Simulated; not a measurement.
Species: Ts. Configuration: [Rn] 5f13 6d10 7s2 7p6 (a chosen configuration; the ground configuration is not known). Calculated with a radial shooting solver on a logarithmic mesh with Libxc functionals: Dirac Kohn-Sham, PBE, spin-unpolarised, spherical densities, finite nucleus; open shells are shared between the two j in proportion to 2j + 1; Fermi nuclear charge, rms radius 6.13 fm (estimated from 0.836 A^(1/3) + 0.57 fm).

X-ray form factor f0, the Fourier transform of the density (f0(0) = 117):

sin(theta)/lambda (1/angstrom),f0 (electrons)
0.05,115.245
0.1,110.810
0.15,105.224
0.2,99.508
0.25,94.061
0.3,88.982
0.4,79.924
0.5,72.207
0.6,65.638
0.8,55.159
1,47.274
1.25,39.988
1.5,34.635
2,26.829

The run behind this took 0.2 s (wall time) on one thread (processor not recorded).
